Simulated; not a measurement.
Neutral roentgenium inside a hard spherical wall (all orbitals vanish at R), configuration held at [Rn] 5f14 6d10 7s1 and not refilled when levels cross. Method: scalar-relativistic Kohn-Sham, PBE, spin-polarised, spherical densities, point nucleus; open shells are filled with parallel spins first (spin-orbit coupling, left out, can overturn this in heavy ions); computed with a radial shooting solver on a logarithmic mesh with Libxc functionals. Eigenvalues in eV for spin up, with the zero of energy where the potential of the charges vanishes at infinity; a dash marks a level that is unbound or too diffuse for the functional's potential to be trusted. A positive occupied level is held by the wall or, in an anion where self-interaction has pushed it up, behind a barrier. The pressure on the wall is -dE/dV.

R (bohr),E (hartree),kinetic (hartree),e(5f),e(6p),e(7s),e(6d),"e(7p, empty)","e(7d, empty)",pressure (GPa)
free,-45924.0487,61410.976,-62.998,-56.061,-8.772,-6.509,-,-,0
20,-45924.0487,61410.977,-62.998,-56.061,-8.772,-6.509,-,-,< 0.0001
15,-45924.0487,61410.977,-62.997,-56.061,-8.772,-6.509,-0.931,-,< 0.0001
12,-45924.0487,61410.977,-62.997,-56.061,-8.771,-6.509,-0.897,2.134,< 0.0001
10,-45924.0486,61410.977,-62.993,-56.056,-8.768,-6.505,-0.800,3.004,0.00160
8,-45924.0478,61410.986,-62.938,-56.003,-8.726,-6.457,-0.436,4.906,0.0471
7,-45924.0448,61411.015,-62.800,-55.870,-8.618,-6.340,0.065,6.808,0.270
6,-45924.0317,61411.118,-62.371,-55.458,-8.266,-5.977,1.175,10.178,1.65
5,-45923.9711,61411.521,-61.047,-54.213,-7.108,-4.870,3.900,16.827,11.2
4,-45923.6647,61413.211,-56.957,-50.487,-3.049,-1.411,11.709,32.208,93.0
3,-45921.8144,61421.772,-44.016,-39.313,13.651,10.554,39.773,76.609,1100

Run times: 11 timed runs behind this took 0.41 to 0.59 s of wall time each (median 0.45 s), on one thread (processor not recorded).
